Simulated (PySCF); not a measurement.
Cl2F4Ga2, neutral, multiplicity 1. Atoms are numbered in the order given.

```xyz
8

Ga     0.0000     0.0000     1.6092
Ga     0.0000     0.0000    -1.6092
Cl     0.0000     1.6645     0.0000
F      1.5236     0.0000     2.4344
F     -1.5236     0.0000     2.4344
Cl     0.0000    -1.6645     0.0000
F      1.5236     0.0000    -2.4344
F     -1.5236     0.0000    -2.4344
```

Geometry: PBE0-D3(BJ)/def2-SVP. The isomer is the one that the SMILES or the coordinates give; other isomers of the formula were not compared.

Computed with B3LYP/pcSseg-1 (PySCF).

GIAO shieldings, no solvent; atoms alike by connectivity are averaged. δ = σ(ref) − σ: ³⁵Cl against HCl (σ = 933.3 ppm); ¹⁹F against CFCl3 (σ = 161.7 ppm), references at their B3LYP-D3(BJ)/def2-TZVP geometries, non-relativistic (without spin–orbit terms, shifts of atoms bonded to Cl or Br come out too high).

```tsv
nucleus	atoms	count	δ (ppm)
³⁵Cl	Cl3, Cl6	2	123.6
¹⁹F	F4, F5, F7, F8	4	-171.3
```
